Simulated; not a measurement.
The numbers below are computed, except where a source is named.
Species: Cs. Configuration: [Kr] 4d10 5s2 5p5 6s1 5d1 (not the ground configuration).

Level of theory: scalar-relativistic Kohn-Sham, LDA (Slater exchange, Perdew-Zunger correlation), spin-polarised, spherical densities, finite nucleus; open shells are filled with parallel spins first (spin-orbit coupling, left out, can overturn this in heavy ions); Fermi nuclear charge, rms radius 4.8041 fm (a radial shooting solver on a logarithmic mesh with Libxc functionals).

Energy parts (eV):
| part | energy |
|---|---|
| total | -211705.95 |
| kinetic | 222983.41 |
| electron-nucleus | -512285.37 |
| Hartree | 82649.43 |
| exchange-correlation | -5053.42 |

Orbitals (lengths in bohr, moments of r in powers of bohr; r(max) is where P^2 peaks):
1s up: occ. 1; eigenvalue (eV) -35762.06; <r> 0.02613; r(max) 0.01680; <r^2> 0.0009266
1s down: occ. 1; eigenvalue (eV) -35762.00; <r> 0.02613; r(max) 0.01680; <r^2> 0.0009266
2s up: occ. 1; eigenvalue (eV) -5613.876; <r> 0.1122; r(max) 0.09498; <r^2> 0.01486
2s down: occ. 1; eigenvalue (eV) -5613.829; <r> 0.1122; r(max) 0.09498; <r^2> 0.01486
2p up: occ. 3; eigenvalue (eV) -5039.370; <r> 0.09824; r(max) 0.07620; <r^2> 0.01178
2p down: occ. 3; eigenvalue (eV) -5039.313; <r> 0.09824; r(max) 0.07620; <r^2> 0.01178
3s up: occ. 1; eigenvalue (eV) -1169.483; <r> 0.2995; r(max) 0.2728; <r^2> 0.1025
3s down: occ. 1; eigenvalue (eV) -1169.424; <r> 0.2995; r(max) 0.2728; <r^2> 0.1025
3p up: occ. 3; eigenvalue (eV) -984.5323; <r> 0.2973; r(max) 0.2668; <r^2> 0.1025
3p down: occ. 3; eigenvalue (eV) -984.4683; <r> 0.2973; r(max) 0.2668; <r^2> 0.1025
3d up: occ. 5; eigenvalue (eV) -712.1728; <r> 0.2737; r(max) 0.2202; <r^2> 0.08851
3d down: occ. 5; eigenvalue (eV) -712.1089; <r> 0.2737; r(max) 0.2202; <r^2> 0.08851
4s up: occ. 1; eigenvalue (eV) -223.2862; <r> 0.6950; r(max) 0.6424; <r^2> 0.5454
4s down: occ. 1; eigenvalue (eV) -223.1567; <r> 0.6949; r(max) 0.6424; <r^2> 0.5453
4p up: occ. 3; eigenvalue (eV) -164.0611; <r> 0.7398; r(max) 0.6727; <r^2> 0.6231
4p down: occ. 3; eigenvalue (eV) -163.9221; <r> 0.7395; r(max) 0.6727; <r^2> 0.6226
4d up: occ. 5; eigenvalue (eV) -77.8106; <r> 0.8369; r(max) 0.7206; <r^2> 0.8158
4d down: occ. 5; eigenvalue (eV) -77.6232; <r> 0.8357; r(max) 0.7205; <r^2> 0.8132
5s up: occ. 1; eigenvalue (eV) -29.9737; <r> 1.717; r(max) 1.531; <r^2> 3.321
5s down: occ. 1; eigenvalue (eV) -29.1675; <r> 1.711; r(max) 1.527; <r^2> 3.299
5p up: occ. 3; eigenvalue (eV) -16.3451; <r> 2.037; r(max) 1.754; <r^2> 4.729
5p down: occ. 2; eigenvalue (eV) -15.4453; <r> 2.029; r(max) 1.749; <r^2> 4.689
5d up: occ. 1; eigenvalue (eV) -1.7065; <r> 3.973; r(max) 2.810; <r^2> 19.30
5d down: occ. 0; eigenvalue (eV) -0.7438; <r> 4.368; r(max) 2.801; <r^2> 24.51
6s up: occ. 1; eigenvalue (eV) -3.1182; <r> 4.960; r(max) 4.282; <r^2> 27.81
6s down: occ. 0; eigenvalue (eV) -2.1879; <r> 5.244; r(max) 4.350; <r^2> 31.50
6p up: occ. 0; eigenvalue (eV) -1.2195; <r> 6.656; r(max) 5.675; <r^2> 50.39
6p down: occ. 0; eigenvalue (eV) -0.5901; <r> 7.859; r(max) 6.363; <r^2> 71.83
7s up: occ. 0; eigenvalue (eV) -0.1129; <r> 15.09; r(max) 11.93; <r^2> 270.8
7s down: occ. 0; eigenvalue (eV) -0.0329; <r> 21.06; r(max) 14.37; <r^2> 563.6

The highest occupied level is 5d up at -1.707 eV. The configuration is held as typed, so some empty levels lie below it. The spin density at the nucleus is 9.93 e/bohr^3 (1s -0.15, 2s 0.02, 3s -0.01, 4s 0.00, 5s -1.28, 6s 11.35). The density falls to 0.001 e/bohr^3 at r = 5.28 bohr. The electron density at the nucleus is 3.052e+05 e/bohr^3 (large components only).

The run behind this needed 0.25 s of wall time on one thread (processor not recorded).
